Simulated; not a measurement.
Ti, 22 electrons, occupied as [Ar] 3d2 4s2.

Calculated with a radial shooting solver on a logarithmic mesh with Libxc functionals: Dirac Kohn-Sham, PBE, spin-unpolarised, spherical densities, point nucleus; open shells are shared between the two j in proportion to 2j + 1.

Energy parts (hartree):
| part | energy |
|---|---|
| total | -853.57301 |
| kinetic | 861.89545 |
| electron-nucleus | -2030.48671 |
| Hartree | 356.95812 |
| exchange-correlation | -41.93987 |

Orbitals (lengths in bohr, moments of r in powers of bohr; <r^-3> diverges for s and p1/2; r(90%) holds 90 % of the orbital's charge):
| orbital | occ. | eigenvalue (hartree) | <r^-3> | r(90%) |
|---|---|---|---|---|
| 1s1/2 | 2 | -178.8982 | - | 0.124 |
| 2s1/2 | 2 | -19.72773 | - | 0.505 |
| 2p1/2 | 2 | -16.46356 | - | 0.474 |
| 2p3/2 | 4 | -16.25143 | 260.0 | 0.478 |
| 3s1/2 | 2 | -2.30136 | - | 1.51 |
| 3p1/2 | 2 | -1.44401 | - | 1.67 |
| 3p3/2 | 4 | -1.41983 | 29.83 | 1.68 |
| 4s1/2 | 2 | -0.16414 | - | 5.31 |
| 3d3/2 | 0.8 | -0.15756 | 1.940 | 2.89 |
| 3d5/2 | 1.2 | -0.15587 | 1.915 | 2.91 |
| 4p1/2 | 0 | -0.05454 | - | 7.55 |
| 4p3/2 | 0 | -0.05355 | 1.222 | 7.61 |

The highest occupied level is 3d5/2 at -4.241 eV. Summed over all electrons, <r^2> = 47.22 bohr^2, which gives a Langevin (diamagnetic) susceptibility term of -37.4 x 10^-6 cm^3/mol.

Cost: the calculation behind this took 0.11 s of wall time on one thread (processor not recorded).
